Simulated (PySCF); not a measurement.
Compound: Mo(THF)(CO)5, C9H8MoO6 (singlet state).
Bonds: Mo1–O2, Mo1–C15, Mo1–C17, Mo1–C19, Mo1–C21, Mo1–C23, O2–C3, O2–C6, C3–C4, C4–C5, C5–C6, C15–O16, C17–O18, C19–O20, C21–O22, C23–O24. Hydrogens: H7, H8 on C3; H9, H10 on C4; H11, H12 on C5; H13, H14 on C6.

Definitions: NICS(0) = −σiso at the ring centroid; NICS(1) = −σiso and NICS(1)zz = −σzz at ±1 Å along the ring normal z. Level: GIAO PBE0/pcSseg-1 (def2-TZVP on Mo) (PySCF, non-relativistic apart from core potentials, gas phase) on the PBE0-D3(BJ)/def2-SVP geometry, one conformer. Atoms past krypton carry core potentials. Spin–orbit coupling is left out although an atom past zinc is present.

Ring bond lengths (Å), with Mayer bond orders in brackets: O2–C3 1.429 (0.82), C3–C4 1.518 (1.04), C4–C5 1.526 (1.03), C5–C6 1.518 (1.04), C6–O2 1.429 (0.82).

**Question.** Give the NICS values of each ring in ppm.

**Answer.** 
```
          ring                    type  NICS(0)  NICS(1), two faces  NICS(1)zz, two faces  rms pucker (Å)  centre to ring atoms, mean (Å)
O2–C3–C4–C5–C6  5-membered ring with O     -9.3         -4.1 / -4.1           -5.4 / -5.4            0.17                            1.24
```

**Question.** What do they say, and how far can they be read as aromaticity?

**Answer.** 
- O2–C3–C4–C5–C6: mean NICS(1)zz -5.4 ppm, shielded. C3, C4, C5, C6 have four or more neighbours; no verdict on aromaticity is drawn. NICS(0) lies 5 ppm below the mean NICS(1).

**Question.** Give the inner angles of the rings.

**Answer.** 
- O2–C3–C4–C5–C6: O2 111.5°, C3 104.9°, C4 102.0°, C5 102.0°, C6 104.9°; sum 525.2° against 540° for a flat convex ring.

**Question.** What are the shieldings of the ring atoms and their hydrogens in the same run (means over atoms taken as equivalent)?

**Answer.** 
```
  atoms                    environment  σ isotropic (ppm)  principal values of the symmetric part, first atom (ppm)
     O2    oxygen bonded to 2 C and Mo              339.4                                       221.0, 389.6, 407.5
C3 (×2)  carbon bonded to C, O and 2 H              105.6                                         55.5, 96.0, 165.4
C4 (×2)   carbon bonded to 2 C and 2 H              155.0                                       129.5, 166.4, 168.9
H7 (×4)             hydrogen on carbon              27.70                                          22.1, 29.3, 31.3
H9 (×4)             hydrogen on carbon              29.52                                          25.1, 26.1, 37.3
```

**Question.** How do the values depend on the level or the medium?

**Answer.** 
| level | NICS(0), O2–C3–C4–C5–C6 | mean NICS(1)zz, O2–C3–C4–C5–C6 |
| --- | --- | --- |
| PBE0/pcSseg-1 (def2-TZVP on Mo), gas | -9.3 | -5.4 |
| wB97X-D/pcSseg-1 (def2-TZVP on Mo), gas | -9.1 | -5.2 |

The geometry is the same throughout.

Wall times with 24 atoms in the input: PBE0/pcSseg-1 Mo:def2-TZVP NMR shielding, 85 s; wB97X-D/pcSseg-1 Mo:def2-TZVP NMR shielding, 85 s. They ran on 2 threads of Intel Xeon 6975P-C. Each time covers all that its run computed. The hosts were shared, so the times are rough.
